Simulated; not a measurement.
Values are calculated unless marked as measured or tabulated.
Problem. Species: Fm III. Configuration: [Rn] 5f12. Level of theory: scalar-relativistic Kohn-Sham, Wu-Cohen GGA, spin-polarised, spherical densities, point nucleus; open shells are filled with parallel spins first (spin-orbit coupling, left out, can overturn this in heavy ions) (a radial shooting solver on a logarithmic mesh with Libxc functionals). Some entries of the table are withheld. Estimate them.

orbital  occ.  eigenvalue (eV)  r(max) (bohr)
1s down     1        -142997.7       0.006888
1s up       1        -142997.7       0.006888
2s up       1        -27640.95        0.04215
2s down     1        -27640.94        0.04215
2p up       3        -22159.23        0.03708
2p down     3        -22159.22        0.03708
3s up       1        -7168.583         0.1201
3s down     1        -7168.303         0.1201
3p up       3        -5677.815         0.1253
3p down     3        -5677.516         0.1253
3d up       5        -4560.876         0.1029
3d down     5        -4560.637         0.1029
4s up       1        -1921.370         0.2665
4s down     1        -1921.186         0.2665
4p up       3        -1436.931         0.2895
4p down     3        -1436.776         0.2895
4d up       5        -1011.472         0.2919
4d down     5        -1011.299         0.2919
4f up       7        -581.1788         0.2496
4f down     7        -580.9092         0.2496
5s up       1        -452.3821         0.5423
5s down     1        -451.5493         0.5420
5p up       3        -297.2749         0.6084
5p down     3        -296.2171         0.6081
5d up       5        -151.7371         0.6783
5d down     5        -150.5280         0.6778
6s up       1         -75.4448            (1)
6s down     1         -74.4252            (2)
6p up       3         -40.0462            (3)
6p down     3         -39.3347            (4)
5f up       7              (5)         0.8252
5f down     5              (6)         0.8252

Solution. 
(1) 6s up r(max) (bohr): 1.138
(2) 6s down r(max) (bohr): 1.139
(3) 6p up r(max) (bohr): 1.394
(4) 6p down r(max) (bohr): 1.398
(5) 5f up eigenvalue (eV): -20.2380
(6) 5f down eigenvalue (eV): -19.1086

Run time: the run behind this needed 0.37 s of wall time on one thread (processor not recorded).
